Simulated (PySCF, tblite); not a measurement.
Isomers of C5H7PS, one GFN2-xTB conformer each. Single-point energies are computed at PBE0/pcSseg-1 (PySCF, gas phase, no added dispersion term), electronic only.

Question: Rank them by PBE0/pcSseg-1 energy, lowest first (kcal/mol).
A. `[CH3:1][PH:2][c:3]1[cH:4][cH:5][s:6][cH:7]1` with C1–P2–C3–C4 75°
B. `C1(C)=CC=C[P@H]1=S`
C. `Cc1pcsc1C`
D. `[CH3:1][CH2:2][c:3]1[p:4][cH:5][cH:6][s:7]1` with C1–C2–C3–P4 104°
E. `[CH3:1][CH2:2][c:3]1[cH:4][p:5][cH:6][s:7]1` with C1–C2–C3–C4 -103°
F. `CC1=C[P@@H](=S)C=C1`
G. `p1c(C)sc(c1)C`
H. `C1CC=C[PH](=S)C=1`

Answer: G (0.0), C (0.8), E (2.4), D (3.0), A (7.8), B (9.5), F (9.5), H (10.2).

As drawn, the lowest has an aromatic ring, which the highest lacks; the highest has a C=C bond outside aromatic rings, which the lowest lacks. Neighbours under 2.5 kcal/mol apart (Cc1cpc(C)s1 and Cc1pcsc1C; Cc1pcsc1C and CCc1cpcs1; CCc1cpcs1 and CCc1pccs1; CPc1ccsc1 and CC1=CC=C[P@H]1=S; others) can change places with a better method, another conformer or zero-point energy. GFN2-xTB itself gives, in the same order: 3.8, 3.6, 5.8, 6.9, 6.8, 0.6, 0.0, 4.1. GFN2-xTB puts CC1=C[P@@H](=S)C=C1 lowest instead; measured from each level's own lowest isomer, the values differ by up to 9.5 kcal/mol (CC1=C[P@@H](=S)C=C1: 0.0 against 9.5).

Q: Which frontier levels, dipoles and rotational constants go with these structures?

A: 
```
             SMILES  HOMO (eV, PBE0/pcSseg-1)  LUMO (eV)  dipole (D)      A, B, C (MHz)
        Cc1cpc(C)s1                     -6.46      -1.16        1.54   3134, 1638, 1090
          Cc1pcsc1C                     -6.69      -1.15        1.92   2269, 2189, 1130
          CCc1cpcs1                     -6.76      -1.27        1.92   3594, 1346, 1061
          CCc1pccs1                     -6.73      -1.24        1.10   2930, 1639, 1140
          CPc1ccsc1                     -6.55      -0.54        1.13  4685, 1043, 955.3
   CC1=CC=C[P@H]1=S                     -6.64      -2.14        4.44   2667, 1693, 1139
CC1=C[P@@H](=S)C=C1                     -6.53      -2.14        5.16  4481, 1130, 995.9
    S=[PH]1C=CCC=C1                     -6.39      -0.83        5.68   3781, 1324, 1093
```

Q: What happens when harmonic zero-point energies from GFN2-xTB frequencies are added?

A: 
```
             SMILES  ZPE (kcal/mol)  electronic (kcal/mol)  with ZPE (kcal/mol)
        Cc1cpc(C)s1            65.4                    0.0                  0.0
          Cc1pcsc1C            65.5                    0.8                  0.9
          CCc1cpcs1            66.1                    2.4                  3.0
          CCc1pccs1            66.1                    3.0                  3.7
          CPc1ccsc1            63.5                    7.8                  5.9
   CC1=CC=C[P@H]1=S            63.9                    9.5                  8.0
CC1=C[P@@H](=S)C=C1            64.0                    9.5                  8.1
    S=[PH]1C=CCC=C1            64.3                   10.2                  9.0
```

The zero-point energies span 2.6 kcal/mol. The order is unchanged.

Wall-clock times with 14 atoms in the input, where recorded: PBE0/pcSseg-1 NMR shielding in PySCF (8 runs), 18 to 77 s each. They ran on one thread of various Arm Neoverse processors (where recorded). Each time covers all that its run computed. Some hosts were shared with other jobs, which can slow a run.
